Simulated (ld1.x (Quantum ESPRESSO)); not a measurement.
# Logarithmic derivatives: curium (Cm), TM

```
Element                 : Cm
Generator               : ld1.x (Quantum ESPRESSO) 7.5
Type                    : norm-conserving Troullier–Martins (Kleinman–Bylander form)
Functional              : PBE
Relativity              : scalar-relativistic
Frozen core             : [Xe] 4f14 5d10
Valence charge          : 18
Reference configuration : 5f7 6s2 6p6 6d1.5 7s1.5 7p0
Partial waves           : 6p (bound): rc 2.45 bohr; 6d (bound): rc 2.75 bohr; 5f (bound): rc 1.35 bohr; 6s (bound): rc 1.70 bohr
Local potential         : the s channel
Core correction         : Bessel-smoothed model core inside 1.10 bohr
```

Occupied shells without a wave of their own: 7s. They enter only through the test configuration that unscreens the potential, and ld1.x also counts them in the model core charge.

The phase is arctan(r·u′/u) with u = r·R(r), unwrapped; energies in Ry, scanned from -6 to 5 Ry. A pole is an energy at which the radial function vanishes at the test radius. The pseudo phase is shifted by a multiple of π to meet the all-electron one at the reference energy, and phase errors are pseudo minus all-electron; the curves can meet again beyond the range given. Levels narrower than the energy grid can be missing from the lists of poles.

| channel | radius (bohr) | reference energy (Ry) | poles, all-electron | poles, pseudo | unbroken range about the reference energy with phases within 0.05 rad | phase error 1 Ry above the reference energy (rad) |
| --- | --- | --- | --- | --- | --- | --- |
| s | 3.02 | -4.09 | -4.06, 2.10 | -4.06, 1.75 | below -0.7 | -0.000 |
| p | 3.02 | -1.88 | -1.71, 3.94 | -1.71, 3.42 | below 0.4 | -0.003 |
| d | 3.02 | -0.13 | 0.79 | 0.78 | below 2.4 | -0.003 |
| f | 3.02 | -0.47 | -0.41, 3.79 | -0.41, 3.81 | the whole range | -0.000 |

ld1.x takes every shell without a wave as core, so the model core holds the 7s electrons as well and exchange and correlation see them twice. This cancels in the reference configuration, but the file is broken for other ones, and its errors say nothing about a proper core correction.

Phases in the f channel:

| E (Ry) | all-electron | pseudo |
| --- | --- | --- |
| -6.00 | 1.441 | 1.441 |
| -5.48 | 1.436 | 1.436 |
| -4.96 | 1.429 | 1.429 |
| -4.44 | 1.422 | 1.422 |
| -3.92 | 1.414 | 1.414 |
| -3.40 | 1.404 | 1.404 |
| -2.88 | 1.391 | 1.391 |
| -2.36 | 1.375 | 1.375 |
| -1.84 | 1.354 | 1.354 |
| -1.32 | 1.320 | 1.320 |
| -0.80 | 1.232 | 1.232 |
| -0.28 | -1.742 | -1.742 |
| 0.24 | -1.894 | -1.894 |
| 0.76 | -2.050 | -2.050 |
| 1.28 | -2.462 | -2.462 |
| 1.80 | -3.691 | -3.687 |
| 2.32 | -4.358 | -4.355 |
| 2.84 | -4.561 | -4.559 |
| 3.36 | -4.659 | -4.656 |
| 3.88 | -4.723 | -4.720 |
| 4.40 | -4.777 | -4.772 |
| 4.92 | -4.834 | -4.826 |

The run behind this took 4.2 s of wall time on one thread (processor not recorded).
